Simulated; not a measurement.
`N[CH2][Al]([OH])[GaH2]`. The species carries charge 0 and has multiplicity 1.

```xyz
12

N    -1.983    0.150    0.280
C    -0.963    1.168   -0.042
Al    0.856    0.397   -0.196
O     2.270    1.277   -0.555
Ga    1.138   -2.082    0.165
H    -2.024   -0.570   -0.431
H    -1.778   -0.314    1.157
H    -1.271    1.676   -0.964
H    -1.013    1.951    0.723
H     2.313    2.218   -0.715
H     1.032   -3.145   -1.002
H     1.424   -2.725    1.582
```

(1) What are the harmonic wavenumbers in cm⁻¹ at PBE0-D4/def2-TZVP (finite differences of forces, unscaled)? (Estimate.)

(2) Is this a minimum?

(3) Give the ideal-gas thermochemistry at 298.15 K and 1 bar (rigid rotor, harmonic oscillator; point group Cs, symmetry number 1).

Results:

(1) The calculation gave: 45, 53, 90, 136, 150, 195, 259, 301, 322, 369, 518, 556, 574, 651, 765, 815, 847, 1034, 1049, 1207, 1364, 1430, 1650, 1910, 1912, 3029, 3070, 3510, 3598, 3951.

(2) Yes, all 30 modes are real.

(3) Zero-point energy 211.5 kJ/mol; H(298) − E = 239.7 kJ/mol; entropy 415.1 J/(mol·K), of which translation 171.0, rotation 120.9, vibration 123.2; G(298) − E = 116.0 kJ/mol. Modes under 100 cm⁻¹ are hindered rotations or soft bends, so the harmonic entropy is rough.

Wall-clock times of runs on this molecule (12 atoms): PBE0-D4/def2-TZVP relaxation, 1.7 min; PBE0-D4/def2-TZVP vibrational analysis, 3.3 min. They ran on 4 threads of AMD EPYC 7B13. The hosts were shared, so the times are rough. The program was a development build.
